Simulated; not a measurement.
Minus the highest occupied eigenvalue as an estimate of the ionisation energy, Sr20+ to Sr37+. The LB94 potential has the -1/r tail that LDA and GGA lack but no energy functional. Calculated with a radial shooting solver on a logarithmic mesh with Libxc functionals: non-relativistic Kohn-Sham, LB94 model potential, spin-polarised, spherical densities, point nucleus; open shells are filled with parallel spins first (spin-orbit coupling, left out, can overturn this in heavy ions); relativity is left out, which matters for an element this heavy.

| species | configuration | HOMO | -e(HOMO) (eV) | <r> (bohr) | IE, NIST (eV) | kind |
|---|---|---|---|---|---|---|
| Sr20+ | [Ar] | 3p | 927.07 | 0.437 | 932 | semi-emp. |
| Sr21+ | [Ne] 3s2 3p5 | 3p down | 978.61 | 0.431 | 982 | semi-emp. |
| Sr22+ | [Ne] 3s2 3p4 | 3p down | 1030.8 | 0.426 | 1038 | semi-emp. |
| Sr23+ | [Ne] 3s2 3p3 | 3p up | 1092.0 | 0.422 | 1105 | semi-emp. |
| Sr24+ | [Ne] 3s2 3p2 | 3p up | 1146.3 | 0.417 | 1165 | semi-emp. |
| Sr25+ | [Ne] 3s2 3p1 | 3p up | 1201.1 | 0.412 | 1211 | semi-emp. |
| Sr26+ | [Ne] 3s2 | 3s | 1312.5 | 0.424 | 1333 | semi-emp. |
| Sr27+ | [Ne] 3s1 | 3s up | 1369.2 | 0.420 | 1387.2 | semi-emp. |
| Sr28+ | [Ne] | 2p | 3313.7 | 0.149 | 3345 | semi-emp. |
| Sr29+ | [He] 2s2 2p5 | 2p down | 3464.0 | 0.147 | 3497 | semi-emp. |
| Sr30+ | [He] 2s2 2p4 | 2p down | 3614.3 | 0.145 | 3664 | semi-emp. |
| Sr31+ | [He] 2s2 2p3 | 2p up | 3805.5 | 0.143 | 3830 | semi-emp. |
| Sr32+ | [He] 2s2 2p2 | 2p up | 3964.4 | 0.142 | 4053 | semi-emp. |
| Sr33+ | [He] 2s2 2p1 | 2p up | 4123.2 | 0.140 | 4232 | semi-emp. |
| Sr34+ | [He] 2s2 | 2s | 4351.2 | 0.165 | 4465 | semi-emp. |
| Sr35+ | [He] 2s1 | 2s up | 4499.4 | 0.163 | 4612.4 | theory |
| Sr36+ | [He] | 1s | 18919.0 | 0.0399 | 19345.6 | theory |
| Sr37+ | 1s1 | 1s up | 19557.2 | 0.0395 | 20025.3 | theory |

Reference values: NIST Atomic Spectra Database (exp. = measured, semi-emp. = semi-empirical, theory = theoretical value adopted there). Relativity is left out here, which matters for elements this heavy. Open shells are spherical and high-spin; term and fine-structure splittings are not resolved. For the highly charged ions the gap to NIST does not measure LB94 alone. Relativity, which these runs lack, binds the s electron of Sr37+ more strongly by about 390 eV (Dirac minus Schroedinger energy of a one-electron ion with the same level; inner penetration adds to it), while NIST minus -e(HOMO) is 468.08 eV. Steps in the NIST column where removal passes from j = l + 1/2 to j = l - 1/2 have no counterpart in these runs.

Run times: 18 timed runs behind this took 0.03 to 0.14 s of wall time each (median 0.09 s), on one thread (processor not recorded).
